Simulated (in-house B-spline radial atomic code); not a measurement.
**The mendelevium ion Md²⁺: [Kr] 4d10 4f14 5s2 (5p1/2)2 (5p3/2)3 5d10 5f13 6s2 6p6 7s1 (with a hole in an inner shell)**

Level of theory: Dirac-Hartree-Fock, average of the jj configuration, Fermi nucleus of rms radius 5.89206 fm; calculated with a radial B-spline atomic code at the basis-set limit.

Screening seen three ways: the hydrogenic charge with the same mean radius, Z_r = [3n² - l(l+1)]/(2<r>), the one with the same energy, Z_e = n√(-2ε), and Slater's rules. Values are occupation-weighted means over j. An effective charge above Z reflects the relativistic contraction of the inner shells.

```csv
shell,electrons,ε (eV),<r> (bohr),Z_r,Z_e,Slater
1s,2,-146700,0.01181,127.00,103.84,100.70
2s,2,-28654,0.04864,123.36,91.78,96.85
2p,6,-23595,0.0465,107.54,83.29,96.85
3s,2,-7555.3,0.1272,106.09,70.69,89.75
3p,6,-6141.2,0.1326,94.30,63.74,89.75
3d,10,-4814.4,0.1232,85.22,56.43,79.85
4s,2,-2093.3,0.2744,87.46,49.62,73.25
4p,6,-1619.6,0.2968,77.50,43.64,73.25
4d,10,-1122.2,0.3093,67.89,36.33,61.85
4f,14,-660.99,0.2993,60.14,27.88,50.45
5s,2,-516.4,0.5593,67.05,30.80,43.70
5p,5,-369.07,0.6251,58.39,26.04,43.70
5d,10,-187.73,0.7317,47.15,18.57,30.85
6s,2,-95.418,1.231,43.86,15.89,13.05
6p,6,-54.007,1.518,34.91,11.95,13.05
5f,13,-36.389,1.01,31.17,8.18,19.80
7s,1,-20.199,3.188,23.05,8.53,4.20
```

The least bound orbital is 7s1/2 at -20.2 eV, and it is also the most diffuse (<r> = 3.188 bohr). The part-filled 5p shell lies below the filled 6p shell in orbital energy.

For the 1s electron the small component carries 15.9 % of the norm, the zero-frequency Breit interaction raises the level by 712.8 eV, self-energy by 518.4 eV, and vacuum polarisation lowers it by 149.9 eV.

Time and hardware: the calculation behind this needed 1.3 s (wall time) on one thread (processor not recorded).
